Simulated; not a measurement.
Calculated with an electronic-structure code (gas phase, PBE0-D4/def2-TZVP geometries, no zero-point term in ΔE). CCSD(T)/CBS is the MP2 limit (def2-TZVPP, def2-QZVPP) plus CCSD(T) − MP2 in def2-TZVPP, frozen cores. This one scheme is used for every species. Functionals use def2-TZVPP. One conformer a species, not always the lowest.

Reaction (ligand exchange at a B–S bond): `CSB(F)Cl` + `CC(C)N` → `CC(C)NB(F)Cl` + CH₃SH

| level | ΔE (kcal/mol) |
| --- | --- |
| PBE-D4 | -11.5 |
| CCSD(T)/def2-TZVPP | -13.7 |

(1) What does CCSD(T)/CBS give? (Estimate.)

Largest T1 diagnostic among the species: 0.012.

Answers

(1) The calculation gave: -13.4 kcal/mol. The listed levels differ from it by 1.9, -0.3 kcal/mol.

In def2-TZVPP, CCSD(T) changes the Hartree–Fock value by +2.4 kcal/mol (the triples alone add +0.7 kcal/mol) and MP2 changes it by +3.0 kcal/mol. From PBE to PBE0 (25 % exact exchange), in def2-TZVPP and without D4, ΔE moves by −1.2 kcal/mol.

CCSD(T)/CBS has its own doubt, a few kJ/mol and more with outer-core shells, so smaller differences from it don't rank the levels.

Wall-clock times of runs on species here: PBE0-D4/def2-TZVP vibrational analysis (3 runs), 7.5 s to 3.5 min each. They ran on 2 to 4 threads of Arm Neoverse V2 or Intel Xeon 6975P-C (where recorded). Some shared hosts; development build.
